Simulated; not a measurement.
`CCB(Cl)Br` + HBr → `ClB(Br)Br` + `CC`  (ligand exchange at a B–C bond)

Isolated molecules relaxed with PBE0-D4/def2-TZVP; ΔE leaves out vibrations. CCSD(T)/CBS is the MP2 limit (def2-TZVPP, def2-QZVPP) plus CCSD(T) − MP2 in def2-TZVPP, frozen cores. This one scheme is used for every species. DFT in def2-TZVPP. For Br outer-core shells are correlated without core-valence functions, which leaves a few kJ/mol of doubt a bond. Scalar relativity is left out up to krypton. Each species was taken in one conformer, which may not be the lowest.

```csv
level,ΔE (kcal/mol)
PBE0-D4,-13.5
BHLYP-D4,-13.2
PBE-QIDH,-13.9
HF/def2-TZVPP,-12.9
```

What does CCSD(T)/CBS give? (Best estimate.)

The calculation gave: -13.4 kcal/mol. The listed levels differ from it by -0.1, 0.2, -0.5, 0.5 kcal/mol.

Largest T1 diagnostic among the species: 0.010.

Leaving LDA and LC-ωPBE aside and taking each functional with its dispersion term where it has one, the values, not all of them listed here, spread over 1.9 kcal/mol, from B2PLYP to CAM-B3LYP-D4. LDA lies +2.3 kcal/mol from PBE without D4. From PBE to PBE0 (25 % exact exchange), in def2-TZVPP and without D4, ΔE moves by +0.7 kcal/mol.

CCSD(T)/CBS has its own doubt, a few kJ/mol and more with outer-core shells, so smaller differences from it don't rank the levels.

Wall times of runs on species here (2 to 8 atoms): LC-wPBE/def2-TZVPP single point (2 runs), 0.55 to 1.4 s each on 2 to 4 threads; CCSD(T)/def2-QZVPP single point (2 runs), 6.5 s to 4.8 min each on 2 threads. They ran on AMD EPYC 7R13 or Arm Neoverse V2 (where recorded). Some hosts were shared, so the times are rough. The program was a development build.
